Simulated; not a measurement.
Values are calculated unless marked as measured or tabulated.
The californium ion Cf+, 97 electrons, occupied as [Hg] 5f10 6p5.5 7s1 6d0.5 (fractional occupations, a model configuration). Code: a radial shooting solver on a logarithmic mesh with Libxc functionals. Model: Dirac Kohn-Sham, B86b exchange with PBE correlation, spin-unpolarised, spherical densities, finite nucleus; open shells fill j = l - 1/2 first; Fermi nuclear charge, rms radius 5.84 fm (estimated from 0.836 A^(1/3) + 0.57 fm).

Normalised radial functions P(r) = r R(r) (large component), r in bohr:

r,6s1/2,7s1/2
0.0008348,0.0745,0.0245
0.00115,0.0896,0.0295
0.001596,0.1064,0.0350
0.002216,0.1231,0.0405
0.003051,0.1367,0.0450
0.004235,0.1436,0.0473
0.005833,0.1371,0.0451
0.008097,0.1086,0.0357
0.01115,0.0521,0.0171
0.01548,-0.0363,-0.0120
0.02149,-0.1385,-0.0456
0.02959,-0.2073,-0.0682
0.04108,-0.1769,-0.0581
0.05657,-0.0079,-0.0025
0.07853,0.2262,0.0745
0.1081,0.2789,0.0915
0.1501,-0.0240,-0.0087
0.2084,-0.3888,-0.1280
0.287,-0.2145,-0.0674
0.3984,0.4168,0.1402
0.5487,0.5098,0.1561
0.7616,-0.2902,-0.1218
1.049,-0.9965,-0.2991
1.456,-0.9266,-0.0836
2.021,-0.4439,0.3440
2.784,-0.1189,0.6036
3.864,-0.0151,0.5466
5.321,-0.0008,0.2986
7.387,0.0000,0.0898
10.17,0.0000,0.0134
14.12,0.0000,0.0007

6s1/2: eigenvalue -63.507 eV, 5 radial nodes at r = 0.0137, 0.0572, 0.147, 0.322, 0.690 bohr, <r> = 1.31 bohr, 90 % of the charge inside 1.86 bohr. 7s1/2: eigenvalue -9.751 eV, 6 radial nodes at r = 0.0137, 0.0572, 0.147, 0.321, 0.673, 1.56 bohr, <r> = 3.53 bohr, 90 % of the charge inside 5.11 bohr.

The run behind this needed 0.34 s on one thread of Arm Neoverse N1. The host was shared, so the time is rough.
